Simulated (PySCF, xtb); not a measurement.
Al(Me)(OH)2(OH2) (CH7AlO3), SMILES O.[CH3][Al]([OH])[OH] (of its parts, which are bonded in the computed structure), neutral, multiplicity 1.

GFN2-xTB run with xtb 6.7.1 at its own geometry gives an orbital gap of 6.84 eV and a dipole moment of 3.23 D.

Coordinates come from a PBE0-D3(BJ)/def2-SVP optimisation. One conformer was computed; it need not be the lowest.

Q: What does PBE/def2-TZVP run with PySCF give? (An estimate is asked for; the answer gives what the named calculation found.)

A: gap 5.62 eV (levels -6.21 and -0.59 eV), dipole 0.74 D.
